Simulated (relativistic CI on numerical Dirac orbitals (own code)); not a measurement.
Fl88+: sensitivity of the levels to the model

Base calculation: Dirac-Coulomb-Breit CI, KLI orbitals optimised for each configuration, model QED (radiative potential, 1s self-energy scaled to tabulated hydrogen-like ionisation energies up to Z = 110 and extrapolated), unscaled Slater integrals.

Configurations in the expansion (outside the closed core [Ne]): 3s2 3p6 3d8, 3s2 3p5 3d9, 3s2 3p4 3d10, 3s 3p6 3d9, 3p6 3d10, 3s2 3p6 3d7 4s, 3s 3p5 3d10, 3s2 3p6 3d7 4p, 3s2 3p6 3d7 4d, 3s2 3p4 3d9 4s, 3s2 3p5 3d8 4s, 3s2 3p6 3d7 4f, 3s2 3p6 3d6 4s2, 3s2 3p4 3d9 4p, 3s2 3p6 3d6 4s 4p, 3s2 3p5 3d8 4p. Levels of other configurations are missing.

Variants: (1) P86 correlation estimate. Shifts of the energy above 3s2 3p6 3d8 3F_4, in eV, for the lowest level and the first level of each name with at least 55 % of one term (blank where a level changes its place among those of its configuration and J or its character, or is not in the variant):

```
              Level     Base   Δ(1)
   3s2 3p6 3d8 3F_4     0.00   0.00
   3s2 3p6 3d8 1S_0    55.90   0.00
   3s2 3p6 3d8 3F_3   518.49   0.00
   3s2 3p6 3d8 1G_4   541.33   0.00
   3s2 3p6 3d8 3P_1   547.31   0.00
   3s2 3p6 3d8 3F_2  1049.56   0.00
   3s2 3p6 3d8 3P_0  1094.20   0.00
  3s2 3p5 3d9 3F°_4  1174.86  +0.39
  3s2 3p5 3d9 3D°_3  1221.07  +0.39
  3s2 3p5 3d9 1P°_1  1241.61  +0.39
  3s2 3p5 3d9 3P°_0  1735.18  +0.39
  3s2 3p4 3d10 3P_2  2408.58  +0.74
  3s2 3p4 3d10 1S_0  2445.95  +0.74
3s2 3p6 3d7 4s 5F_4  4718.16  +1.44
```

At this charge energies of transitions that change n are usually good to better than 1 %, and those within a shell (Δn = 0) to a few per cent.

Ionisation energy from the two ground configurations alone: base 13261.7 eV.

LS names give the leading component of a level, which can be under half, so a name can repeat, a term be missing and a line seem to break the LS rules.

Timing: two timed runs behind this took 1.6 s of wall time each, on one thread (processor not recorded).
